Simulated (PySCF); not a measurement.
Precursor series Hf F-OCH3. Gas-phase values, no solvent. One relaxed conformer stands for each flexible species; it need not be the lowest.

These are B3LYP-D3(BJ)/def2-TZVP // r2SCAN-D4/def2-SVP in PySCF values and carry that method's errors. B3LYP has the VWN-RPA correlation part, as in Gaussian. 

```csv
species,HOMO–LUMO gap (eV),HOMO (eV),coordination number,mean distance from the central atom to its bonded neighbours (Å)
0 of 4 F replaced by OCH3 ([Hf(F)4]),___,___,4,___
1 of 4 F replaced by OCH3,___,-8.86,4,1.917
2 of 4 F replaced by OCH3,7.62,-8.17,4,1.925
3 of 4 F replaced by OCH3,7.34,-7.62,4,1.934
```

Problem. Fill in the missing entries.

Solution. 
- 0 of 4 F replaced by OCH3 ([Hf(F)4]), HOMO–LUMO gap (eV): 10.54
- 0 of 4 F replaced by OCH3 ([Hf(F)4]), HOMO (eV): -11.86
- 0 of 4 F replaced by OCH3 ([Hf(F)4]), mean distance from the central atom to its bonded neighbours (Å): 1.908
- 1 of 4 F replaced by OCH3, HOMO–LUMO gap (eV): 7.98
